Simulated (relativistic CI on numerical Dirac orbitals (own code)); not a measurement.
# Np³⁺: 6s photoemission

Computed with this model: Dirac-Coulomb-Breit CI, KLI orbitals optimised for each configuration, model QED, valence Slater integrals scaled by 0.7, multiplet model of photoemission in the sudden approximation; configurations [Rn] 5f4 → [Xe] 4f14 5d10 5f4 6s 6p6; 80 K; Lorentzian 2 eV and Gaussian 0.6 eV FWHM. Energies are those of the free ion, without screening or charge transfer. The energies are binding energies and can lie tens of eV above those of solids. Without intra-shell correlation the exchange splitting of an s hole comes out too large, often by half or more. S is read from ⟨S²⟩ = S(S + 1).

Computed curve for free ion, scaled to 100 at the maximum (points under 2 are left out and the grid is thinned):

(Energy (eV), Intensity): (72.2, 2.0), (72.6, 2.2), (72.8, 2.3), (73.2, 2.6), (73.4, 2.7), (73.8, 3.1), (74.0, 3.2), (74.4, 3.7), (74.6, 3.9), (75.0, 4.5), (75.2, 4.8), (75.6, 5.6), (75.8, 6.0), (76.2, 7.2), (76.4, 7.8), (76.8, 9.5), (77.0, 10.6), (77.4, 13.3), (77.6, 15.1), (78.0, 19.9), (78.4, 27.1), (78.6, 32.1), (79.0, 46.1), (79.2, 55.4), (79.6, 77.7), (79.8, 88.4), (80.2, 100.0), (80.4, 98.5), (80.8, 84.3), (81.0, 75.4), (81.4, 61.5), (81.6, 57.5), (82.0, 55.3), (82.2, 56.3), (82.6, 59.5), (82.8, 60.3), (83.2, 57.1), (83.4, 52.8), (83.8, 41.1), (84.0, 35.3), (84.4, 25.5), (84.8, 18.7), (85.0, 16.2), (85.4, 12.4), (85.6, 10.9), (86.0, 8.7), (86.2, 7.9), (86.6, 6.5), (86.8, 6.0), (87.2, 5.1), (87.4, 4.7), (87.8, 4.1), (88.0, 3.8), (88.4, 3.3), (88.6, 3.1), (89.0, 2.8), (89.2, 2.6), (89.6, 2.4), (89.8, 2.3), (90.2, 2.1)

The ground state has S = 1.84, and the centroid lies at 81.20 eV.
